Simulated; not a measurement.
`COBF` + `COCCO` → `COCCOC` + `OBF`  (substitution at a C–O bond)

Calculated with an electronic-structure code (gas phase, PBE0-D4/def2-TZVP geometries, no zero-point term in ΔE). CCSD(T)/CBS is the MP2 limit (def2-TZVPP, def2-QZVPP) plus CCSD(T) − MP2 in def2-TZVPP, frozen cores. This one scheme is used for every species. Functionals use def2-TZVPP. B3LYP here is the variant with VWN-RPA as its local correlation; programs differ in this. Each species was taken in one conformer, which may not be the lowest.

```
             level  ΔE (kJ/mol)  difference from CCSD(T)/CBS
            PBE-D4         -3.7                         -1.4
         r2SCAN-D4         -2.5                         -0.2
          B3LYP-D4         -3.6                         -1.3
           ωB97X-V         -2.9                         -0.6
           ωB97M-V         -3.1                         -0.8
            B2PLYP         -1.8                          0.5
             B3LYP         -0.1                          2.2
     HF/def2-TZVPP          1.3                          3.6
    MP2/def2-TZVPP         -4.7                         -2.4
SCS-MP2/def2-TZVPP         -3.1                         -0.8
   CCSD/def2-TZVPP         -2.6                         -0.3
CCSD(T)/def2-TZVPP         -3.5                         -1.2
    MP2/def2-QZVPP         -3.8                         -1.5
SCS-MP2/def2-QZVPP         -2.1                          0.2
      HF/CBS(def2)          1.9                          4.2
    CCSD/CBS(def2)         -1.4                          0.9
       CCSD(T)/CBS         -2.3                            0
```

Largest T1 diagnostic among the species: 0.013.

The D4 term adds −3.6 kJ/mol with B3LYP and −2.2 kJ/mol with PBE0; it sums over pairs of atoms, weighted by their polarisabilities, and B3LYP, whose exchange is more repulsive, gets the larger term. In def2-TZVPP, CCSD(T) changes the Hartree–Fock value by −4.8 kJ/mol (the triples alone add −0.9 kJ/mol) and MP2 changes it by −6.0 kJ/mol.

CCSD(T)/CBS has its own doubt, a few kJ/mol and more with outer-core shells, so smaller differences from it don't rank the levels.

Wall-clock times of runs on species here (5 to 16 atoms): PBE0-D4/def2-TZVPP single point (4 runs), 1.6 to 4.1 s each on 2 threads, plus one NVIDIA H100 GPU for one of the runs; r2SCAN-D4/def2-TZVPP single point (4 runs), 3.2 to 6.5 s each on 2 threads, plus one NVIDIA H100 GPU for one of the runs; CCSD(T)/def2-TZVPP single point (4 runs), 9 to 44 s each on 2 threads, plus one NVIDIA H100 GPU for 2 of the runs; PBE0-D4/def2-TZVP vibrational analysis (3 runs), 33 s to 2.2 min each on 2 threads, plus one NVIDIA H100 GPU for one of the runs. The processor was AMD EPYC 7R13 (where recorded). Some hosts and some GPUs were shared, and the program was a development build.
